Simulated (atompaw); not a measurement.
# zinc: PAW (atompaw) pseudisation with PBE, scalar-relativistic reference atom.

Zn (Z = 30), PAW, made with atompaw 4.2.0.5 (PBE, scalar-relativistic). Core [Ne] 3s2, reference 3p6 3d10 4s0 4p0 (charge +2). Waves: 4s (bound, empty): rc 1.55 bohr; 4s channel at 0.75 Ry: rc 1.55 bohr; 3p (bound): rc 1.25 bohr; 4p (bound, empty): rc 1.55 bohr; 3d (bound): rc 1.50 bohr; 3d channel at -0.95 Ry: rc 1.50 bohr. Local part: vpsmatchnc scheme with l = 3 at 1 Ry, radius 1.35 bohr. Core correction: smooth core density matched at 1.30 bohr. Augmentation charge: besselshape compensation charge, radius 1.45 bohr; PAW radius 1.55 bohr; waves and projectors: custom polynom gramschmidtortho.

All-electron outer shells of the reference configuration (PBE, scalar-relativistic, ld1.x):

```tsv
shell	level (eV)	outermost node (bohr)	outermost maximum (bohr)
3s	-150.11	0.28	0.59
3p	-104.31	0.25	0.59
3d	-30.86	–	0.57
4s	-23.03	0.84	1.89
4p	-15.66	0.91	2.31
```

Problem. Estimate the cutoffs (Ry, on a coarse ladder) from which the occupation-weighted sum of valence levels, in a spherical-Bessel basis at the reference potential, stays within 10 and 1 mRy of its value at 400 Ry.

Solution. 80 Ry and 140 Ry.

Problem. Does the potential have ghost states?

Solution. Ghost state, extra bound levels that the all-electron valence spectrum of the same l lacks: s at -169.0 eV. A true bound ghost makes a file unfit for plane-wave use.

Problem. Is the overlap operator S = 1 + Σ q|β⟩⟨β| positive definite (Bessel basis up to 400 Ry)?

Solution. Yes: its lowest eigenvalue is 0.45 (s channel).

Run time: the atompaw run behind this took 4.1 s (wall time) on one thread (processor not recorded).
